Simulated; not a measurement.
The numbers below are computed, except where a source is named.
Md XVIII, 84 electrons, occupied as [Hg] 5f4.

Code: a radial shooting solver on a logarithmic mesh with Libxc functionals. Model: scalar-relativistic Kohn-Sham, exchange-only LDA, spin-polarised, spherical densities, point nucleus; open shells are filled with parallel spins first (spin-orbit coupling, left out, can overturn this in heavy ions).

Energy parts (hartree):
| part | energy |
|---|---|
| total | -35537.5293 |
| kinetic | 43965.0273 |
| electron-nucleus | -90894.9554 |
| Hartree | 11912.4295 |
| exchange | -520.0308 |

Orbitals (lengths in bohr, moments of r in powers of bohr; <r^-3> diverges for s and p1/2):
1s up: occ. 1; eigenvalue (hartree) -5400.015; <1/r> 148.0; <r> 0.01177
1s down: occ. 1; eigenvalue (hartree) -5400.015; <1/r> 148.0; <r> 0.01177
2s up: occ. 1; eigenvalue (hartree) -1058.301; <1/r> 34.88; <r> 0.04941
2s down: occ. 1; eigenvalue (hartree) -1058.299; <1/r> 34.88; <r> 0.04941
2p up: occ. 3; eigenvalue (hartree) -846.9601; <1/r> 27.26; <r> 0.04752; <r^-3> 71520
2p down: occ. 3; eigenvalue (hartree) -846.9580; <1/r> 27.26; <r> 0.04752; <r^-3> 71520
3s up: occ. 1; eigenvalue (hartree) -284.5820; <1/r> 12.69; <r> 0.1279
3s down: occ. 1; eigenvalue (hartree) -284.5465; <1/r> 12.70; <r> 0.1279
3p up: occ. 3; eigenvalue (hartree) -227.2322; <1/r> 10.60; <r> 0.1346; <r^-3> 18010
3p down: occ. 3; eigenvalue (hartree) -227.1946; <1/r> 10.60; <r> 0.1346; <r^-3> 18010
3d up: occ. 5; eigenvalue (hartree) -185.0271; <1/r> 9.711; <r> 0.1231; <r^-3> 1816
3d down: occ. 5; eigenvalue (hartree) -184.9963; <1/r> 9.712; <r> 0.1231; <r^-3> 1816
4s up: occ. 1; eigenvalue (hartree) -85.68319; <1/r> 5.569; <r> 0.2742
4s down: occ. 1; eigenvalue (hartree) -85.65726; <1/r> 5.568; <r> 0.2743
4p up: occ. 3; eigenvalue (hartree) -67.02695; <1/r> 4.744; <r> 0.3001; <r^-3> 4990
4p down: occ. 3; eigenvalue (hartree) -67.00231; <1/r> 4.744; <r> 0.3001; <r^-3> 4990
4d up: occ. 5; eigenvalue (hartree) -50.94734; <1/r> 4.280; <r> 0.3098; <r^-3> 467.5
4d down: occ. 5; eigenvalue (hartree) -50.91977; <1/r> 4.280; <r> 0.3097; <r^-3> 467.5
4f up: occ. 7; eigenvalue (hartree) -34.81754; <1/r> 3.945; <r> 0.2984; <r^-3> 108.5
4f down: occ. 7; eigenvalue (hartree) -34.77970; <1/r> 3.946; <r> 0.2983; <r^-3> 108.5
5s up: occ. 1; eigenvalue (hartree) -29.46588; <1/r> 2.613; <r> 0.5493
5s down: occ. 1; eigenvalue (hartree) -29.35232; <1/r> 2.619; <r> 0.5484
5p up: occ. 3; eigenvalue (hartree) -23.31839; <1/r> 2.229; <r> 0.6189; <r^-3> 1366
5p down: occ. 3; eigenvalue (hartree) -23.18182; <1/r> 2.234; <r> 0.6179; <r^-3> 1374
5d up: occ. 5; eigenvalue (hartree) -17.56673; <1/r> 1.925; <r> 0.6935; <r^-3> 114.3
5d down: occ. 5; eigenvalue (hartree) -17.41635; <1/r> 1.929; <r> 0.6925; <r^-3> 114.9
5f up: occ. 4; eigenvalue (hartree) -11.99410; <1/r> 1.586; <r> 0.8083; <r^-3> 20.42
5f down: occ. 0; eigenvalue (hartree) -11.83831; <1/r> 1.587; <r> 0.8088; <r^-3> 20.47
6s up: occ. 1; eigenvalue (hartree) -13.25833; <1/r> 1.319; <r> 1.039
6s down: occ. 1; eigenvalue (hartree) -13.11975; <1/r> 1.313; <r> 1.042

The highest occupied level is 5f up at -326.38 eV. Summed over all electrons, <r^2> = 17.72 bohr^2, which gives a Langevin (diamagnetic) susceptibility term of -14 x 10^-6 cm^3/mol. The density falls to 0.001 e/bohr^3 at r = 2.04 bohr. Spin moment in Bohr magnetons: 4. For comparison, the ionisation energy in NIST's Atomic Spectra Database is 360 eV (theoretical). In exact Kohn-Sham theory the highest level is minus the ionisation energy, but local and semilocal functionals leave it too shallow, through self-interaction and a potential that decays too fast; potentials with the right tail come closer.

Time and hardware: the run behind this needed 0.32 s (wall time) on one thread (processor not recorded).
